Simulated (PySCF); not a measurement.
CaCl (SMILES [Cl][Ca]), doublet, geometry from GFN2-xTB (such geometries of metal compounds can be far from the true shape) (the spin is typed, not shown lowest).

Here is a job for PySCF.
```python
from pyscf import gto, scf, dft

mol = gto.M(
    atom='''
Ca   -0.00000000   -0.00000000   -1.08674836
Cl    0.00000000    0.00000000    1.27852748
''',
    basis='cc-pv(t+d)z',
    spin=1,
    verbose=5,
)

mf = dft.UKS(mol)
mf.xc = 'pbe0'
mf = mf.density_fit(auxbasis='def2-universal-jkfit')
mf.kernel()
```

Task: What nuclear repulsion energy does PySCF with DF-PBE0/cc-pV(T+d)Z give?

Result: 76.0673 Eh

Task: Give the number of basis functions at the level DF-PBE0/cc-pV(T+d)Z.

Result: 82

Task: Give the HOMO energy at the level DF-PBE0/cc-pV(T+d)Z.

Result: -4.35 eV

Task: Predict the total energy from DF-PBE0/cc-pV(T+d)Z.

Result: -1137.554731 Ha

Task: Estimate the <S^2> that DF-PBE0/cc-pV(T+d)Z returns for this input.

Result: 0.750

Task: Predict the Mulliken (on the basis functions themselves) charges in atom order from DF-PBE0/cc-pV(T+d)Z.

Result: Ca1 0.45, Cl2 -0.45

These values belong to the state on which the SCF converged, which isn't shown to be the lowest.
